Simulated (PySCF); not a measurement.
Cartesian coordinates in Å; atom numbers follow the order of the lines, from 1:
```xyz
26

In   -0.002   -0.027   -0.713
P    -0.013    0.055    2.171
H    -1.049    0.760    2.841
H     1.070    0.624    2.893
H    -0.109   -1.142    2.931
C     2.188   -0.036   -0.860
C     2.853   -1.213   -0.156
H     2.563    0.921   -0.461
H     2.449   -0.035   -1.933
H     3.955   -1.194   -0.235
H     2.618   -1.237    0.923
H     2.519   -2.180   -0.567
C    -1.088    1.876   -0.885
C    -0.357    3.062   -0.268
H    -2.084    1.746   -0.427
H    -1.274    2.056   -1.958
H    -0.919    4.009   -0.361
H    -0.167    2.916    0.811
H     0.627    3.226   -0.736
C    -1.116   -1.917   -0.797
C    -2.494   -1.856   -0.149
H    -0.496   -2.699   -0.328
H    -1.203   -2.204   -1.860
H    -3.033   -2.819   -0.196
H    -2.437   -1.582    0.919
H    -3.141   -1.102   -0.628
```

PySCF 2.14.0 with density-fitted response routines calculation with shieldings: GIAO PBE0/pcSseg-1 (def2-TZVP on In) and structure optimised with PBE0-D3(BJ)/def2-SVP; one computed conformer, rapidly exchanging positions averaged, scalar relativity only through the core potential, no solvent model.

Scale: $^{13}$C (σref 184.41), $^{1}$H (σref 31.27) against TMS; H3PO4 for $^{31}$P (σref 310.13) (reference shieldings calculated alike).

| atoms | nucleus | count | δ (ppm) |
| --- | --- | --- | --- |
| P2 | $^{31}$P | 1 | ? |
| C7/C14/C21 | $^{13}$C | 3 | 16.0 |
| H3/H4/H5 | $^{1}$H | 3 | ? |
| H10/H11/H12/H17/H18/H19/H24/H25/H26 | $^{1}$H | 9 | 1.18 |
| H8/H9/H15/H16/H22/H23 | $^{1}$H | 6 | 0.46 |
| C6/C13/C20 | $^{13}$C | 3 | 3.6 |

Task: Fill in the missing shifts.

Result: 
- H3/H4/H5: 2.89 ppm, hydrogen on a phosphorus bonded to In
- P2: -235.1 ppm, phosphorus bonded to In, 3 H

In is described by an effective core potential, so it has no shielding of its own here; spin–orbit effects on the atoms bonded to it, which can be large, are absent, and the values of these neighbours are rough. Shifts are as computed, not scaled to solution data. Of 1309 compounds with measured shifts, 239 miss one by over three times the rms of a fit or turn the order of signals round; such compounds aren't used in these exercises. Experimental scales use liquid or dissolved standards, which lie at an offset from isolated H3PO4.

The PBE0/pcSseg-1 In:def2-TZVP NMR shielding run behind this (26 atoms in its input) took 1.7 min of wall time on one thread of Arm Neoverse V1, with a peak memory of 1.5 GiB. The host was shared with other jobs.
